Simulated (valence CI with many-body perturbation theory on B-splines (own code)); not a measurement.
# Rn³⁺: calculated level list

Computed by relativistic CI+MBPT: five valence electrons over a frozen Dirac-Fock core [Xe] 4f14 5d10, radial functions for each j: 9 s, 9 p, 8 d, 6 f, 3 g, 1 h, with the one-electron correlation potential Σ1 (screened to all orders), the two-electron term Σ2, the three-electron term Σ3, Breit, model QED; selected single and double excitations, second order for the rest, scaled by the run's own slope (own B-spline code, finite nucleus).

No measured levels were compared; by estimate levels hold to about 250 cm⁻¹ or 0.2 % of their energy and the worst to 1 %, as in measured heavy ions of charge 2 to 7; those with d or f electrons hold less well. Core correlation moves these levels by up to 12000 cm⁻¹, and in measured spectra 5 to 20 % of such shifts remained as error; rates that hang on mixing are uncertain with them. Among the levels kept, up to 850 cm⁻¹ of a level comes from second order outside the variational space, and about a tenth of that is noise between levels of different J, which matters for small intervals.

Levels 1 to 45 of 56, with energies above the lowest level, (6s^2 6p1/2^2 6p3/2) J=3/2. "Leading %" is the weight of the configuration and term that name the level; weights of strongly mixed levels are sums over their largest components and can fall short. In the jj column 3d3/2^4 stands for four electrons in 3d with j = 3/2. Lifetimes count E1, E2, E3, M1 and M2 decay at the calculated energies, and are blank where another channel may lead or the interval is too uncertain; long ones can be off by a factor of two.

```
No.  Configuration  Term    J  E (eV)  Leading %  Lifetime      g                     Leading jj
  1         6s²6p³   ⁴S°  3/2   0.000         40            1.488      6s^2 6p1/2^2 6p3/2 (93 %)
  2         6s²6p³   ²D°  3/2   3.765         49   1.64 ms  1.374      6s^2 6p1/2 6p3/2^2 (94 %)
  3         6s²6p³   ²D°  5/2   4.599         96   6.66 ms  1.200      6s^2 6p1/2 6p3/2^2 (96 %)
  4         6s²6p³   ²P°  1/2   5.829         96   1.31 ms  0.665      6s^2 6p1/2 6p3/2^2 (96 %)
  5         6s²6p³   ²P°  3/2   9.715         57    471 μs  1.274            6s^2 6p3/2^3 (94 %)
  6       6s²6p²6d    ⁴F  3/2  14.748         38   3.72 ns  0.805      6s^2 6p1/2^2 6d3/2 (89 %)
  7          6s6p⁴    ⁴P  5/2  15.144         35   1.17 ns  1.400      6s^2 6p1/2^2 6d5/2 (47 %)
  8       6s²6p²7s    ⁴P  1/2  15.719         52    287 ps  2.071         6s^2 6p1/2^2 7s (92 %)
  9          6s6p⁴    ⁴P  5/2  16.490         34    341 ps  1.299      6s^2 6p1/2^2 6d5/2 (41 %)
 10          6s6p⁴    ⁴P  3/2  17.588         28   1.38 ns  1.180      6s 6p1/2^2 6p3/2^2 (45 %)
 11          6s6p⁴    ⁴P  1/2  17.790         44   1.29 ns  2.350      6s 6p1/2^2 6p3/2^2 (60 %)
 12       6s²6p²6d    ²F  5/2  18.794         48   2.95 ns  0.962  6s^2 6p1/2 6p3/2 6d3/2 (91 %)
 13       6s²6p²6d    ⁴D  1/2  18.891         66   1.69 ns  0.315  6s^2 6p1/2 6p3/2 6d3/2 (89 %)
 14       6s²6p²6d    ²P  3/2  18.895         26   1.10 ns  1.061  6s^2 6p1/2 6p3/2 6d3/2 (69 %)
 15       6s²6p²6d    ⁴D  3/2  19.066         23    701 ps  1.345  6s^2 6p1/2 6p3/2 6d5/2 (54 %)
 16       6s²6p²6d    ⁴F  7/2  19.146         66   7.66 ns  1.258  6s^2 6p1/2 6p3/2 6d5/2 (82 %)
 17       6s²6p²7p   ⁴D°  1/2  19.392         43   1.75 ns  0.673      6s^2 6p1/2^2 7p1/2 (94 %)
 18       6s²6p²6d    ²F  7/2  19.429         46   19.0 ns  1.175  6s^2 6p1/2 6p3/2 6d3/2 (64 %)
 19       5f6s²6p²   ⁴G°  5/2  19.436         41   5.21 ns  0.820      5f5/2 6s^2 6p1/2^2 (92 %)
 20       6s²6p²6d    ²D  5/2  19.607         20    420 ps  1.178  6s^2 6p1/2 6p3/2 6d5/2 (78 %)
 21       6s²6p²7s    ⁴P  3/2  19.792         83    501 ps  1.673     6s^2 6p1/2 6p3/2 7s (91 %)
 22       6s²6p²7s    ²P  1/2  19.814         47    513 ps  1.116     6s^2 6p1/2 6p3/2 7s (71 %)
 23       5f6s²6p²   ²F°  7/2  19.836         22   6.34 ns  1.148      5f7/2 6s^2 6p1/2^2 (91 %)
 24       6s²6p²6d    ⁴F  9/2  19.877         49   73.1 ms  1.225  6s^2 6p1/2 6p3/2 6d5/2 (93 %)
 25       6s²6p²7s    ²D  3/2  20.325         35   1.01 ns  1.043     6s^2 6p1/2 6p3/2 7s (59 %)
 26       6s²6p²7s    ²D  5/2  20.383         35    346 ps  1.352     6s^2 6p1/2 6p3/2 7s (61 %)
 27       6s²6p²6d    ⁴P  5/2  20.557         20   67.7 ps  1.376  6s^2 6p1/2 6p3/2 6d3/2 (31 %)
 28       6s²6p²7p   ⁴D°  3/2  20.752         26   1.02 ns  1.335      6s^2 6p1/2^2 7p3/2 (94 %)
 29       6s²6p²6d    ⁴P  3/2  21.173         29   43.7 ps  1.381  6s^2 6p1/2 6p3/2 6d3/2 (62 %)
 30       6s²6p²6d    ²G  7/2  21.227         41    140 ps  1.063  6s^2 6p1/2 6p3/2 6d5/2 (72 %)
 31       6s²6p²6d    ²P  1/2  21.242         36   61.0 ps  1.320  6s^2 6p1/2 6p3/2 6d3/2 (48 %)
 32       6s²6p²6d    ²F  5/2  21.366         35   77.2 ps  1.127  6s^2 6p1/2 6p3/2 6d5/2 (44 %)
 33          6s6p⁴    ²D  3/2  21.436         20    135 ps  1.098        6s 6p1/2 6p3/2^3 (29 %)
 34       6s²6p²6d    ²S  1/2  21.664         28   80.8 ps  1.789  6s^2 6p1/2 6p3/2 6d5/2 (35 %)
 35       6s²6p²6d    ²D  3/2  22.219         38    102 ps  0.950  6s^2 6p1/2 6p3/2 6d5/2 (48 %)
 36          6s6p⁴    ²D  5/2  22.526         44    110 ps  1.275        6s 6p1/2 6p3/2^3 (39 %)
 37       5f6s²6p²   ⁴G°  7/2  23.050         46   7.53 ns  0.951  5f5/2 6s^2 6p1/2 6p3/2 (88 %)
 38       5f6s²6p²   ²D°  5/2  23.166         41   5.69 ns  0.943  5f5/2 6s^2 6p1/2 6p3/2 (88 %)
 39       5f6s²6p²   ⁴G°  9/2  23.324         60   7.21 ns  1.210  5f7/2 6s^2 6p1/2 6p3/2 (88 %)
 40       6s²6p²7p   ²S°  1/2  23.447         33   1.61 ns  1.572  6s^2 6p1/2 6p3/2 7p1/2 (92 %)
 41       5f6s²6p²   ⁴D°  7/2  23.479         48   5.72 ns  1.186  5f7/2 6s^2 6p1/2 6p3/2 (76 %)
 42       5f6s²6p²   ⁴F°  3/2  23.576         60   4.36 ns  0.642  5f5/2 6s^2 6p1/2 6p3/2 (87 %)
 43       6s²6p²7p   ⁴D°  3/2  23.669         50   1.82 ns  1.105  6s^2 6p1/2 6p3/2 7p1/2 (86 %)
 44       5f6s²6p²   ²G°  9/2  23.694         49   7.64 ns  1.143  5f5/2 6s^2 6p1/2 6p3/2 (49 %)
 45       5f6s²6p²   ⁴D°  5/2  23.755         36   5.69 ns  1.194  5f7/2 6s^2 6p1/2 6p3/2 (87 %)
```

Where two levels of one J and parity lie close, their mixing, g and order are uncertain.

The ionisation energy to 6s²6p² ³P0 of the next ion comes out as 38.169 eV (NIST: 36.9 ± 1.7 eV (theoretical)). All 56 levels together are meant to be complete up to 24.724 eV.

The calculation behind this needed 15 min on one thread of Intel Xeon at 2.3 GHz. The host was shared with other jobs.
